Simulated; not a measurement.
The gradient vanishes at this geometry of Sn(Me)Cl3 (point group C3v).

```xyz
8

C     -1.2599    -0.1735     0.0492
Sn     0.8593     0.1183    -0.0334
Cl     2.0316    -1.7448     0.7478
Cl     1.6039     0.5199    -2.2106
Cl     1.5446     1.9381     1.2605
H     -1.4464    -1.1765     0.4478
H     -1.6802     0.5948     0.7071
H     -1.6528    -0.0763    -0.9686
```
Charge 0, spin multiplicity 1.

Question: Minimum or saddle, according to PBE-D3(BJ)/def2-TZVP with def2 ECPs, restricted as run?

Answer: First-order saddle, 54i cm⁻¹. Harmonic wavenumbers (cm⁻¹): 54i, 96, 96, 122, 122, 123 (the lowest ones). The lowest imaginary mode moves mainly H8, H7, H6. Stepping along it and relaxing lowers the energy by 0.19 kcal/mol: the bonds are kept (that point against this one: another conformation, Cl–Sn–C–H torsions 60° against 0/120°), and the point group is then C3v (minimum). The finite-difference Hessian keeps the D3 coordination weights fixed.
